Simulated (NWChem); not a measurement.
|  | SMILES | formula | geometry optimised at |
|---|---|---|---|
| A | Fc1ccccc1 | C6H5F | PBE0/def2-SVP |
| B | C(=C)[C@H](C)F | C4H7F | PBE0/def2-SVP |
| C | FC([C@H](F)Cl)F | C2H2ClF3 | PBE-D3(BJ)/def2-SVP |
| D | CC(=O)C1CC1 | C5H8O | PBE0/def2-SVP |

### Question
Rank by dipole moment, lowest first, as NWChem gives it at B3LYP/def2-SVPD. Flexible species stand in one conformer each, which need not be the lowest.

### Answer
A (1.49 D), B (1.82 D), C (2.39 D), D (2.99 D)
